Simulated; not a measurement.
Reaction (ligand exchange at a Ge–C bond): `B[CH2][GeH2][SiH3]` + `C#CO` → `C#C[O][GeH2][SiH3]` + `BC`

Computed with an electronic-structure code on PBE0-D4/def2-TZVP structures; ΔE is electronic, products minus reactants. CCSD(T)/CBS adds triple-zeta CCSD(T) − MP2 to the extrapolated MP2 energy (def2 sets, frozen cores). This one scheme is used for every species. Functionals use def2-TZVPP. B3LYP here is the variant with VWN-RPA as its local correlation; programs differ in this. For Ge outer-core shells are correlated without core-valence functions, which leaves a few kJ/mol of doubt a bond. Scalar relativity is left out up to krypton. One conformer a species, not always the lowest.

CCSD(T)/CBS gives -7.4 kcal/mol.

Problem. Another level gave -15.1 kcal/mol. Which?
A. HF/def2-TZVPP
B. B3LYP-D4/def2-TZVPP
C. r2SCAN/def2-TZVPP
D. PBE0-D4/def2-TZVPP

Solution. A. HF/def2-TZVPP -15.1, PBE0-D4 -6.8, r2SCAN -8.6, B3LYP-D4 -10.4 kcal/mol.

Largest T1 diagnostic among the species: 0.013.

In def2-TZVPP, CCSD(T) changes the Hartree–Fock value by +7.5 kcal/mol (the triples alone add +0.7 kcal/mol) and MP2 changes it by +7.5 kcal/mol.

CCSD(T)/CBS has its own doubt, a few kJ/mol and more with outer-core shells, so smaller differences from it don't rank the levels.

Wall times of runs on species here (5 to 13 atoms): PBE0-D4/def2-TZVPP single point (4 runs), 0.45 to 4.7 s each; CCSD(T)/def2-TZVPP single point (4 runs), 2.7 s to 5.3 min each. They ran on 2 to 4 threads of Arm Neoverse V1 or Arm Neoverse V2 (where recorded). Some hosts were shared, and the program was a development build.
